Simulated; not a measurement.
Consider the ligand exchange at a Zn–N bond: `[NH2][Zn][N]([SiH3])[SiH3]` + NH₃ → `[NH2][Zn][NH2]` + `[SiH3]N[SiH3]`.

Program: an electronic-structure code. Geometries: PBE0-D4/def2-TZVP. ΔE: electronic, gas phase. CCSD(T)/CBS adds triple-zeta CCSD(T) − MP2 to the extrapolated MP2 energy (def2 sets, frozen cores). This one scheme is used for every species. Scalar relativity is left out up to krypton. Each species was taken in one conformer, which may not be the lowest.

| species | CCSD(T)/CBS(def2) energy (Eh) |
| --- | --- |
| `[NH2][Zn][N]([SiH3])[SiH3]` | -2470.82045 |
| NH₃ | -56.50880 |
| `[NH2][Zn][NH2]` | -1890.21263 |
| `[SiH3]N[SiH3]` | -637.10515 |

Work out ΔE.

ΔE = (-1890.21263) + (-637.10515) − (-2470.82045) − (-56.50880) = 0.01147 Eh = +7.2 kcal/mol.

Largest T1 diagnostic among the species: 0.015.

At CCSD(T), def2-SVP lies +4.9 kcal/mol from the extrapolated value and def2-TZVPP +0.6 kcal/mol. From PBE to PBE0 (25 % exact exchange), in def2-TZVPP and without D4, ΔE moves by +0.8 kcal/mol. The D4 term adds +2.2 kcal/mol with B3LYP and +1.2 kcal/mol with PBE0; it sums over pairs of atoms, weighted by their polarisabilities, and B3LYP, whose exchange is more repulsive, gets the larger term.

B3LYP here is the variant with VWN-RPA as its local correlation; programs differ in this.

Wall times of runs on species here (4 to 13 atoms): CCSD(T)/def2-SVP single point (2 runs), 0.51 to 3.7 s each on 2 threads; PBE0-D4/def2-TZVP vibrational analysis (4 runs), 7.5 s to 5.3 min each on 2 to 4 threads. They ran on AMD EPYC 7R13 or Arm Neoverse V1 (where recorded). Some hosts were shared, so the times are rough. The program was a development build.
